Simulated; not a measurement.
Final energies of [Zn(OH)]+ ([OH][Zn+]) in kcal/mol relative to the state "singlet", each level at its own relaxed geometry (unnamed code in def2-TZVP; correlated levels with the program's default frozen cores; open shells unrestricted; singlets unrestricted at PBE, unrestricted at r2SCAN, unrestricted at B3LYP (VWN5), unrestricted at PBE0, restricted at CCSD(T)). These are local relaxations, not a global search.

The multiplicity alone is fixed; the levels may sit in different spatial states of the open shells.

CCSD(T) started from a stationary point reached with PBE0/def2-TZVP, and so inherits that basin.

The structure taken as zero, at frozen-core CCSD(T)/def2-TZVP:

```xyz
3

Zn    -0.8854    -0.6883    -0.7365
O      0.4066    -0.1392     0.3263
H      0.4789     0.8274     0.4101
```
Charge +1, spin multiplicity 1.

| state | ends at CCSD(T) as | PBE | r2SCAN | B3LYP (VWN5) | PBE0 | CCSD(T) |
|---|---|---|---|---|---|---|
| singlet | bonds of the start (Cs) | 0.0 | 0.0 | 0.0 | 0.0 | 0.0 |
| triplet | bonds of the start (Cs) | 38.2 | 31.8 | 31.1 | 31.6 | ___ |

### Question
Estimate the withheld CCSD(T) energies.

### Answer

- triplet, CCSD(T): 36.9

Frozen core orbitals: 6, fewer than the noble-gas cores hold.
